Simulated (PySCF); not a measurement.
# How methods differ on the ionisation energy of Hs⁹²⁺

Hs⁹²⁺ [Ne] 3s2 3p4 (3P) → Hs⁹³⁺ [Ne] 3s2 3p3 (4S), as a difference of total energies. Calculation: PySCF 2.14, in an uncontracted even-tempered set (16 s from 37 bohr⁻², ratio 2.5; 10 p from 48 bohr⁻², ratio 2.5; 4 d from 190 bohr⁻², ratio 2.7; 4 f from 280 bohr⁻², ratio 2.7); the non-relativistic Hamiltonian (point nucleus). Correlated levels: outer shells: 1s2 frozen; virtual orbitals above 40 to 60 times the deepest correlated orbital energy dropped. The calculations carry no spin-orbit coupling.

```tsv
method	ionisation energy (eV)
UHF	14036.3
MP2 (outer shells)	14037.2
SCS-MP2 (outer shells)	14037.1
CCSD (outer shells)	14037.2
CCSD(T) (outer shells)	14037.2
```

Spin-orbit coupling is strong in these open shells (close to jj coupling). The scalar numbers leave it out and a first-order estimate fails, so it can dominate the gap to the real levels.

The ground level that NIST lists for one species does not belong to the high-spin term computed here, so part of any gap is the choice of state.

All relativistic terms are absent from these numbers, so their closeness to the reference says little about the methods.

For comparison: 14600 ± 400 eV (theoretical estimate listed by NIST; NIST Atomic Spectra Database, ionization energies).
